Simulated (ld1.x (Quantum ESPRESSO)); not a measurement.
**Po, TM: configuration errors across variants**

ld1.x (Quantum ESPRESSO) 7.5 input, shortened:

```
&input
   title='Po', zed=84., rel=1, dft='PBESOL', iswitch=3,
   config='[Xe] 4f14 5d10 6s2 6p3'
 /
 &inputp
   pseudotype=2, tm=.true., lloc=-1, rcloc=0.95,
   nlcc=.true., rcore=0.80
 /
3
6S  1  0   2.00   0.00  1.80  1.80  0.0
6P  2  1   3.00   0.00  2.10  2.10  0.0
5D  3  2  10.00   0.00  1.15  1.15  0.0
 &test
   configts(1)='5d10 6s2 6p3'
 /
```

All-electron excitation energies from the reference (eV): (1) 5d10 6s2 6p4 -9.247; (2) 5d10 6s2 6p2 17.050; (3) 5d10 6s2 6p0 77.236; (4) 5d10 6s0 6p6 14.064; (5) 5d10 6s2 6p3.5 -5.545; (6) 5d10 6s2 6p4.3 -10.639.

Tests that are not counted but printed errors over 1 eV. “base”: 5d10 6s2 6p1 (solver errors, printed error -4.1 eV). “wave 6p (bound): rc 2.10 bohr becomes 6p (bound): rc 2.08 bohr”: 5d10 6s2 6p1 (solver errors, printed error -4.1 eV). “wave 6p (bound): rc 2.10 bohr becomes 6p (bound): rc 2.40 bohr”: 5d10 6s2 6p1 (solver errors, printed error -4.7 eV). “wave 6p (bound): rc 2.10 bohr becomes 6p (bound): rc 2.66 bohr”: 5d10 6s2 6p1 (solver errors, printed error -4.3 eV). “wave 6p (bound): rc 2.10 bohr becomes 6p (bound): rc 3.08 bohr”: 5d10 6s2 6p1 (solver errors, printed error -4.7 eV).

A true bound ghost makes a file unfit for plane-wave use even where its test errors are small: the radial tests pick states by their node count and pass the ghost by. Where a test does run into it, the solver fails or the error is huge.

Errors AE − PS in meV (a dash: test not solved or not reliable):

```tsv
change	(1)	(2)	(3)	(4)	(5)	(6)	bound ghosts
base	+7.7	-5.0	-61	-27	+3.5	+10	s, p
wave 6p (bound): rc 2.10 bohr becomes 6p (bound): rc 1.38 bohr	-1.0	-23	-318	-291	+0.7	-2.3	s, p
wave 6p (bound): rc 2.10 bohr becomes 6p (bound): rc 1.66 bohr	+8.1	-4.1	-60	-20	+3.6	+11	s, p
wave 6p (bound): rc 2.10 bohr becomes 6p (bound): rc 1.86 bohr	+8.3	-4.0	-60	-12	+3.7	+11	s, p
wave 6p (bound): rc 2.10 bohr becomes 6p (bound): rc 2.08 bohr	+7.7	-5.0	-61	-27	+3.5	+10	s, p
wave 6p (bound): rc 2.10 bohr becomes 6p (bound): rc 2.40 bohr	+7.6	-5.1	-61	-28	+3.5	+10	s, p
wave 6p (bound): rc 2.10 bohr becomes 6p (bound): rc 2.66 bohr	+7.9	-5.3	-80	-13	+3.6	+11	s, p
wave 6p (bound): rc 2.10 bohr becomes 6p (bound): rc 3.08 bohr	+8.4	-7.4	-173	+27	+3.6	+11	s, p
```

Task: Give the same row for: wave 6p (bound): rc 2.10 bohr becomes 6p (bound): rc 2.92 bohr.

Result: +8.3, -6.4, -131, +13, +3.6, +11; bound ghosts: s, p. Not counted: 5d10 6s2 6p1 (solver errors, printed error -4.6 eV).

Time and hardware: 9 timed runs behind this needed 1.4 to 2.2 s of wall time each (median 1.5 s), on one thread (processor not recorded).
